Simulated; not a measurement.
# Dy(HCOO)3 in a box, plane waves

DFT PBE, spin-orbit coupling, plane waves, PAW, molecule in a box. The geometry was relaxed with Gaussian bases (PBE0; Dy lcecp-1-SVP with ECP55, O def2-SVP, C def2-SVP, H def2-SVP).

```yaml
crystal:
  lattice:
    - [14.67, 0.0, 0.0]
    - [0.0, 15.55, 0.0]
    - [0.0, 0.0, 11.14]
  atoms:
    - { symbol: Dy, position: [0.43561554, 0.49996141, 0.50009246], spin: 5.0, spin_axis: [0.0, 0.0, 1.0] }
    - { symbol: O, position: [0.57550579, 0.51550547, 0.59623519] }
    - { symbol: O, position: [0.57550579, 0.48441736, 0.40394973] }
    - { symbol: C, position: [0.61768848, 0.49996141, 0.50009246] }
    - { symbol: H, position: [0.69334833, 0.49996206, 0.50009246] }
    - { symbol: O, position: [0.35140082, 0.60648167, 0.59623519] }
    - { symbol: O, position: [0.37993933, 0.62202572, 0.40394973] }
    - { symbol: C, position: [0.34457873, 0.64871768, 0.50009246] }
    - { symbol: H, position: [0.30674847, 0.71053312, 0.50009246] }
    - { symbol: O, position: [0.37993933, 0.37789646, 0.59623519] }
    - { symbol: O, position: [0.3514015, 0.39344051, 0.40394973] }
    - { symbol: C, position: [0.34457941, 0.3512045, 0.50009246] }
    - { symbol: H, position: [0.30674983, 0.28938907, 0.50009246] }
basis:
  ecutwfc: 420
  ecutrho_ratio: 4
kpoints:
  mp_grid: { grid: [1, 1, 1] }
hamiltonian:
  xc: pbe
scf:
  occupations: { method: gaussian, width: 0.01 }
output:
  forces: true
  eigenvalues: true
  populations: true
  hubbard: { sites: [{ species: Dy, l: f }] }
  write_density: true
  write_potential: true
  elf: true
  volumetric_format: npy
magnetization:
  noncollinear: true
  spin_orbit: true
```

Command:
```sh
dft run input.yaml --threads 4 --pin off --max-ram 8192MiB --backend cpu --events-out ev --progress --plain --runs-dir out
```
It took 72 s on 4 threads of AMD EPYC 9R45 96-Core Processor (Zen 5), on a shared host, peak memory 5.1 GiB.

Problem. How does the SCF go?

Solution. 
```
SCF iter   1: F=—  HF=-14831.999139 eV  |F-HF|=—  |Δ(HF+E_count)|=         —  Δρ=4.31e-2
preconditioner: auto → Resta (q_TF=auto, 1.503 Å⁻¹)  ε∞=1.3  [insulator: Δε(μ)=0.088 eV  Ē_g=10.487 eV  σ=0.010 eV  W_gap=1.00  n_
spin=Noncollinear: Resta preconditioning applied to the charge; magnetization (m_x, m_y, m_z) channels mix plain (no charge-respon
SCF iter   2: F=—  HF=-14821.602417 eV  |F-HF|=—  |Δ(HF+E_count)|=    1.04e1  Δρ=1.54e-2
SCF iter   3: F=—  HF=-14822.608998 eV  |F-HF|=—  |Δ(HF+E_count)|=    1.01e0  Δρ=1.16e-2
...
SCF iter  33: F=—  HF=-14824.226447 eV  |F-HF|=—  |Δ(HF+E_count)|=   5.46e-7  Δρ=6.31e-6
SCF iter  34: F=—  HF=-14824.226449 eV  |F-HF|=—  |Δ(HF+E_count)|=   1.90e-6  Δρ=3.71e-6
SCF iter  35: F=—  HF=-14824.226450 eV  |F-HF|=—  |Δ(HF+E_count)|=   1.33e-6  Δρ=2.74e-6
SCF iter  36: F=—  HF=-14824.226451 eV  |F-HF|=—  |Δ(HF+E_count)|=   4.70e-7  Δρ=3.41e-6
SCF iter  37: F=-14824.226451 eV  HF=-14824.226451 eV  |F-HF|=1.91e-8  |Δ(HF+E_count)|=   8.73e-9  Δρ=1.43e-6
```

Problem. Which levels lie next to the highest filled one (eV, counted from it)?

Solution. Filled: -1.80, -1.77, -1.63, -1.56, -1.52, -1.49, -1.35, -1.23, -0.03, 0.00. Empty: 0.54, 0.55, 0.99, 1.36, 1.38, 3.98, 4.01, 4.08.

Problem. How is the f shell of Dy1 filled?

Solution. Natural occupations, full = 1; spinor: 0.01, 0.02, 0.05, 0.06, 0.08, 1.00, 1.00, 1.00, 1.00, 1.00, 1.00, 1.00, 1.00, 1.00; in all 9.19 e. Spin moment (0.00, 0.21, 4.64) μB, orbital moment (0.00, 0.09, 2.26) μB.

Problem. What forces are left at this geometry, relaxed with Gaussian bases (eV/Å)?

Solution. 
```
Dy  -0.02  0.00  0.00
O   -0.36  0.19  0.87
O   -0.36 -0.19 -0.87
C    0.67  0.00  0.00
H   -0.03  0.00  0.00
O    0.00 -0.40  0.88
O    0.36 -0.22 -0.90
C   -0.33  0.56  0.02
H    0.02 -0.03  0.00
O    0.36  0.22  0.90
O    0.00  0.40 -0.88
C   -0.33 -0.56 -0.02
H    0.02  0.03  0.00
```

The open shells may stand above their lowest state.

The forces come from the other functional as well as from the basis.

An lcecp potential fixes the number of 4f electrons, so in runs with it no electron can move into or out of that shell.
